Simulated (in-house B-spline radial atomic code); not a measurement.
Whole-atom quantities along the 40-electron series, configuration 1s2 2s2 2p6 3s2 3p6 3d10 4s2 4p6 4d3/2(4). Breit and QED terms are first order and not part of the total energy; the density at the nucleus is averaged over the nuclear charge. Computed with a B-spline radial code for spherical atoms: Dirac-Hartree-Fock, jj configuration that fills j = l - 1/2 first, finite nuclei.

```csv
ion,Z,E/Z² (Eh),Σ<r²> (bohr²),n(0)/Z³ (bohr⁻³),Lamb diamagnetic shielding (ppm),repulsion over attraction,Breit energy (eV),self-energy (eV),vacuum polarisation (eV)
Os36+,76,-2.861,2.9809,3.4902,9124.15,0.09441,498.48,422.99,-78.447
Ir37+,77,-2.8747,2.8678,3.6394,9296.22,0.093125,521.4,445.1,-83.761
Pt38+,78,?,?,?,?,?,?,?,?
Au39+,79,-2.9019,2.6595,3.949,9646.84,0.090621,569.58,492.29,-95.383
Hg40+,80,-2.9155,2.5635,4.1132,9825.58,0.0894,594.86,517.47,-101.74
Tl41+,81,-2.9291,2.4723,4.2918,10006.8,0.088198,620.98,543.76,-108.5
Pb42+,82,-2.9427,2.3856,4.4755,10190.5,0.087015,647.95,571.21,-115.67
Bi43+,83,-2.9563,2.3032,4.6713,10376.8,0.085851,675.79,599.87,-123.3
Po44+,84,-2.9699,2.2248,4.8694,10565.8,0.084704,704.52,629.78,-131.38
At45+,85,?,?,?,?,?,?,?,?
Rn46+,86,-2.9972,2.0789,5.2774,10952.3,0.082462,764.75,693.57,-149.07
Fr47+,87,?,?,?,?,?,?,?,?
Ra48+,88,-3.0247,1.946,5.7786,11351.6,0.08028,828.89,763.1,-169.15
Ac49+,89,-3.0386,1.884,6.0886,11556.7,0.079209,862.51,800.23,-180.25
Th50+,90,-3.0525,1.8247,6.321,11764.4,0.078157,897.12,838.98,-191.82
Pa51+,91,-3.0665,1.768,6.6905,11976.9,0.077111,932.91,879.51,-204.46
U52+,92,-3.0806,1.7136,6.9218,12191.9,0.076088,969.7,921.84,-217.47
```

Question: Fill in the row of Pt38+.

Answer: E/Z² (Eh): -2.8883; Σ<r²> (bohr²): 2.7609; n(0)/Z³ (bohr⁻³): 3.7882; Lamb diamagnetic shielding (ppm): 9470.4; repulsion over attraction: 0.091863; Breit energy (eV): 545.1; self-energy (eV): 468.18; vacuum polarisation (eV): -89.394.

Question: Fill in the row of At45+.

Answer: E/Z² (Eh): -2.9836; Σ<r²> (bohr²): 2.1501; n(0)/Z³ (bohr⁻³): 5.1062; Lamb diamagnetic shielding (ppm): 10757.9; repulsion over attraction: 0.083573; Breit energy (eV): 734.18; self-energy (eV): 661; vacuum polarisation (eV): -140.03.

Question: Fill in the row of Fr47+.

Answer: E/Z² (Eh): -3.0109; Σ<r²> (bohr²): 2.0109; n(0)/Z³ (bohr⁻³): 5.5262; Lamb diamagnetic shielding (ppm): 11150.4; repulsion over attraction: 0.081364; Breit energy (eV): 796.32; self-energy (eV): 727.58; vacuum polarisation (eV): -158.81.

Question: With what power of Z does the column «Σ<r²> (bohr²)» change over this range?

Answer: A fit of the logarithm of its size against log Z from Z = 76 to 92 has slope -2.90. Unscreened non-relativistic hydrogenic orbitals would give -2.

Cost: 17 timed runs behind this took 0.32 to 0.55 s of wall time each (median 0.51 s), on one thread (processor not recorded).
